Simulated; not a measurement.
Reaction (substitution at a C–Al bond): `[OH][GaH][CH2][AlH2]` + NH₃ → `N[CH2][GaH][OH]` + `[AlH3]`

Isolated molecules relaxed with PBE0-D4/def2-TZVP; ΔE leaves out vibrations. CCSD(T)/CBS adds triple-zeta CCSD(T) − MP2 to the extrapolated MP2 energy (def2 sets, frozen cores). This one scheme is used for every species. Functionals use def2-TZVPP. B3LYP here is the variant with VWN-RPA as its local correlation; programs differ in this. For Ga outer-core shells are correlated without core-valence functions, which leaves a few kJ/mol of doubt a bond. Scalar relativity is left out up to krypton. One conformer a species, not always the lowest.

`[OH][GaH][CH2][AlH2]`:

```xyz
10

O     1.843   -0.698    1.559
Ga    0.328    0.257    1.449
C    -0.919   -0.175    0.001
Al   -0.341    0.389   -1.761
H     1.928   -1.387    0.898
H     0.215    1.370    2.533
H    -1.884    0.271    0.259
H    -1.007   -1.268    0.001
H     0.599   -0.570   -2.610
H    -0.761    1.810   -2.331
```

NH₃:

Cartesian coordinates in Å:
```
N 0.209 -0.050 -0.182
H 0.486 0.609 0.535
H -0.607 0.336 -0.642
H -0.088 -0.895 0.290
```

`N[CH2][GaH][OH]`:

Cartesian coordinates in Å:
```
N 0.158 1.854 0.300
C -0.387 0.645 -0.318
Ga 0.385 -1.100 0.262
O -0.218 -2.659 -0.396
H 0.041 1.832 1.305
H 1.154 1.931 0.132
H -0.281 0.731 -1.404
H -1.468 0.624 -0.149
H 1.543 -1.284 1.304
H -0.927 -2.574 -1.036
```

`[AlH3]`:

Z-matrix (Å, degrees):
```
Al
H 1 1.586
H 1 1.586 2 120.0
H 1 1.586 2 120.0 3 -179.9
```

Task: Is it downhill or uphill in electronic energy at CCSD(T)/CBS, and by how much? (Estimate.)

Result: The calculation gave: Uphill: ΔE = +135.7 kJ/mol.

Task: What do these levels give: B3LYP-D4, ωB97X-V, r2SCAN, PBE0, SCS-MP2/def2-TZVPP, HF/CBS(def2)? (Best estimate.)

Result: the program gave: B3LYP-D4 123.6, ωB97X-V 123.7, r2SCAN 133.2, PBE0 127.3, SCS-MP2/def2-TZVPP 131.1, HF/CBS(def2) 120.1 kJ/mol.

Largest T1 diagnostic among the species: 0.014.

From PBE to PBE0 (25 % exact exchange), in def2-TZVPP and without D4, ΔE moves by +4.1 kJ/mol. In def2-TZVPP, CCSD(T) changes the Hartree–Fock value by +12.6 kJ/mol (the triples alone add +1.8 kJ/mol) and MP2 changes it by +19.8 kJ/mol.

Wall times of runs on species here (4 to 10 atoms): PBE0-D4/def2-TZVPP single point (4 runs), 0.35 to 5 s each on 2 to 4 threads; B3LYP-D4/def2-TZVPP single point (4 runs), 0.5 to 7.5 s each on 2 to 4 threads; wB97X-V/def2-TZVPP single point (4 runs), 1.3 to 13 s each on 2 to 4 threads; PBE0-D4/def2-TZVP vibrational analysis (2 runs), 6 to 7.5 s each on 2 threads; PBE0-D4/def2-TZVP relaxation (4 runs), 1.1 to 98 s each on 2 to 4 threads; CCSD(T)/def2-TZVPP single point (4 runs), 0.85 s to 3.2 min each on 2 to 4 threads. They ran on various AMD EPYC and Arm Neoverse processors (where recorded). Some hosts were shared with other jobs. The program was a development build.
